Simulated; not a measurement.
Harmonic frequencies (cm⁻¹) at PBE0-D4/def2-TZVP from the program: 182, 218, 262, 390, 543, 580, 678, 728, 827, 939, 1072, 1119, 1154, 1344, 1361, 1400, 1475, 1485, 2245, 3053, 3067, 3152, 3158, 3481.

Task: Which molecule is it?
A. `[AlH2][CH]1N[SiH2]1`
B. `CC1(F)C=C1`
C. `C=CC(=C)F`
D. `C#CC(C)F`

Result: D.

Wall times of runs on species here: PBE0-D4/def2-TZVP vibrational analysis (4 runs), 92 s to 3.4 min each. They ran on 2 to 4 threads of Arm Neoverse V1 or Arm Neoverse V2. Shared hosts; development build.
